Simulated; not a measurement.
Reactions of C₂H₆ClFGe, SMILES `[CH3][Ge]([CH3])([F])[Cl]`.

Program: an electronic-structure code. Geometries: PBE0-D4/def2-TZVP. ΔE: electronic, gas phase. CBS: MP2 limit from def2 TZ/QZ plus the TZ coupled-cluster correction, frozen cores. Functionals use def2-TZVPP. def2 core potentials past Kr. For Ge, Hf, I outer-core shells are correlated without core-valence functions, which leaves a few kJ/mol of doubt a bond. Scalar relativity is left out up to krypton. Each species was taken in one conformer, which may not be the lowest.

```csv
reaction,r2SCAN-D4 (kJ/mol),MP2/CBS(def2) (kJ/mol),CCSD(T)/CBS(def2) (kJ/mol)
`[CH3][Ge]([CH3])([F])[Cl]` + `C=C=CF` → `[CH3][GeH]([F])[Cl]` + `C=C=C(C)F`,22,27,26
`[CH3][Ge]([CH3])([F])[Cl]` + `CCO[SiH3]` → `CCO[SiH2]C` + `[CH3][GeH]([F])[Cl]`,-2,4,2
`[CH3][Ge]([CH3])([F])[Cl]` + `C[S][Hf]([OH])([F])[Cl]` → `C[O][Hf]([F])([Cl])[S]C` + `[CH3][GeH]([F])[Cl]`,89,99,93
`[CH3][Ge]([CH3])([F])[Cl]` + `B1CN[SiH2]1` → `CN1CB[SiH2]1` + `[CH3][GeH]([F])[Cl]`,68,75,72
`[CH3][Ge]([CH3])([F])[Cl]` + `C[CH2][AlH][I]` → `[CH3][Ge]([CH3])([CH3])[Cl]` + `F[CH2][AlH][I]`,148,156,148
`[CH3][Ge]([CH3])([F])[Cl]` + `[OH][Al]([OH])[OH]` → `C[O][Al]([OH])[OH]` + `[CH3][GeH]([F])[Cl]`,108,122,113
```

Largest T1 diagnostic: 0.015, for `C[S][Hf]([OH])([F])[Cl]`.

Wall times of runs on species here: PBE0-D4/def2-TZVP vibrational analysis (9 runs), 31 s to 4 min each. They ran on 2 to 4 threads of various AMD EPYC, Arm Neoverse and Intel Xeon processors (where recorded), plus one NVIDIA H100 GPU for one of the runs. Some shared hosts and GPUs; development build.
